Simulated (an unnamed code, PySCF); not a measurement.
In(F)2(Cl)(NH3) (ClF2H3InN), SMILES N.[F][In]([F])[Cl] (of its parts, which are bonded in the computed structure), neutral, multiplicity 1.

The structure is a stationary point at B3LYP-D3(BJ)/def2-SVP. The structure was generated by enumeration; whether it is a known compound was not checked. The def2 effective core potentials stand for the cores of In; spin–orbit coupling is left out.

Vertical ionisation energy (IE) and electron affinity (EA) in eV. Rows of orbital energies are one-electron estimates. Where ΔSCF, EOM or ADC give a negative EA the extra electron is unbound and the value depends on the basis.

| level | IE | EA |
|---|---|---|
| −ε(HOMO), −ε(LUMO), B3LYP/def2-TZVP (PySCF) | 8.62 | 2.27 |
| −ε(HOMO), −ε(LUMO), PBE/def2-TZVP (PySCF) | 7.43 | 2.83 |
| ΔSCF, CAM-B3LYP/def2-SVPD (unnamed code), final states of multiplicity 2 and 2 | 11.67 | 0.51 |
| ΔSCF, PBE/def2-SVPD (unnamed code), final states of multiplicity 2 and 2 | 10.91 | 0.70 |

Q: What vertical singlet–triplet gap does ΔSCF give with CAM-B3LYP/def2-SVPD (unnamed code) and with PBE/def2-SVPD (unnamed code)? (An estimate is asked for; the answer gives what the named calculation found.)

A: 5.70 and 4.95 eV (triplet above singlet where positive).
